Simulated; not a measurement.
Q: Coulomb parameter of the 4f shell of the praseodymium ion Pr3+ in the model configuration [Xe] 4f0.5 6s1.5, as a second difference U = [E(n + 0.5) + E(n - 0.5) - 2 E(n)] / (0.5)^2 with all orbitals relaxed. "Bare": the charge of the atom changes with n. "Screened": the 6s shell takes up the change at fixed total charge, which measures U(4f,4f) + U(6s,6s) - 2 U(4f,6s). All-electron calculation, Dirac Kohn-Sham, PBEsol, spin-unpolarised, spherical densities, point nucleus; open shells are shared between the two j in proportion to 2j + 1. Program: a radial shooting solver on a logarithmic mesh with Libxc functionals. Estimate both.

A: U(bare) = 19.696 eV, U(screened by 6s) = 8.698 eV.

Run times: 5 timed runs behind this needed 0.14 to 0.16 s of wall time each (median 0.16 s), on one thread (processor not recorded).
